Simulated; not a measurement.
Basis sets compared for Pr(OMe)3 (C3H9O3Pr). Charge 0, multiplicity 3. Geometry r2SCAN-D4/def2-SVP. The program on 4 threads of Intel Xeon on a shared host; times are rough, and most runs start from earlier orbitals.

```csv
atom,x (Å),y (Å),z (Å)
Pr1,0.571,-1.168,-0.046
O2,1.284,-0.216,1.683
C3,1.553,0.580,2.786
H4,2.636,0.800,2.881
H5,1.239,0.096,3.734
H6,1.030,1.556,2.734
O7,1.073,-0.149,-1.810
C8,1.182,0.684,-2.913
H9,1.810,0.233,-3.708
H10,1.644,1.659,-2.653
H11,0.195,0.904,-3.368
O12,-1.517,-1.281,0.069
C13,-2.872,-0.989,0.138
H14,-3.295,-1.222,1.137
H15,-3.455,-1.571,-0.604
H16,-3.079,0.083,-0.058
```

In the def2 sets Pr takes a core potential; there is no spin–orbit coupling. With an open 4f shell the SCF may have ended on a state above the lowest.

```json
{"level": "PBE-D4/def2-SVP", "functions": "207", "energy (Eh)": "-861.8367", "HOMO (eV)": "-3.04", "LUMO (eV)": "-2.52", "wall time": "31 s"}
{"level": "PBE0-D4/def2-SVP", "functions": "207", "energy (Eh)": "-861.8224", "HOMO (eV)": "-6.34", "LUMO (eV)": "-1.15", "wall time": "50 s"}
```

(1) Estimate the rows for PBE-D4/def2-TZVP (with forces), PBE0-D4/def2-TZVP.

Results:

(1) 
```json
{"level": "PBE-D4/def2-TZVP (with forces)", "functions": "333", "energy (Eh)": "-862.2431", "HOMO (eV)": "-3.33", "LUMO (eV)": "-2.78", "wall time": "92 s"}
{"level": "PBE0-D4/def2-TZVP", "functions": "333", "energy (Eh)": "-862.2220", "HOMO (eV)": "-6.59", "LUMO (eV)": "-1.25", "wall time": "3.4 min"}
```
